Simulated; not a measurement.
Valence configurations of the berkelium ion Bk3+ (all share [Rn]). All-electron calculation, Dirac Kohn-Sham, PBE, spin-unpolarised, spherical densities, point nucleus; open shells fill j = l - 1/2 first. Program: a radial shooting solver on a logarithmic mesh with Libxc functionals. Energies are relative to 5f8; eigenvalues in eV.

| valence | E (eV) | e(5f5/2) | e(5f7/2) | e(6d3/2) | e(7p1/2) | e(7s1/2) |
|---|---|---|---|---|---|---|
| 5f8 | 0.000 | -32.123 | -30.557 | - | - | - |
| 5f7 6d1 | 8.055 | -36.300 | -34.646 | -25.294 | - | - |
| 5f7 7s1 | 9.078 | -38.437 | -36.773 | - | - | -25.504 |
| 5f6 7s2 | 22.663 | -45.124 | - | - | - | -27.400 |
| 5f6 6d0.5 7s1.5 | 21.523 | -43.985 | - | -29.037 | - | -26.866 |
| 5f5 6d3 | 34.144 | -45.202 | - | -28.273 | - | - |
| 5f5.5 7s2 7p0.5 | 35.143 | -49.076 | - | - | -22.608 | -28.567 |
| 5f6 7s1 7p1 | 28.426 | -46.011 | - | - | -22.120 | -27.898 |
| 5f6 6d2 | 18.769 | -40.635 | - | -26.791 | - | - |
| 5f6 7p2 | 34.217 | -46.887 | - | - | -22.577 | - |

NIST lists [Rn] 5f8 as the ground configuration; this level of theory agrees among the configurations tried. The energies are those of spherical spin-averaged densities, not of single terms.

Time and hardware: 10 timed runs behind this took 0.16 to 0.18 s of wall time each (median 0.17 s), on one thread (processor not recorded).
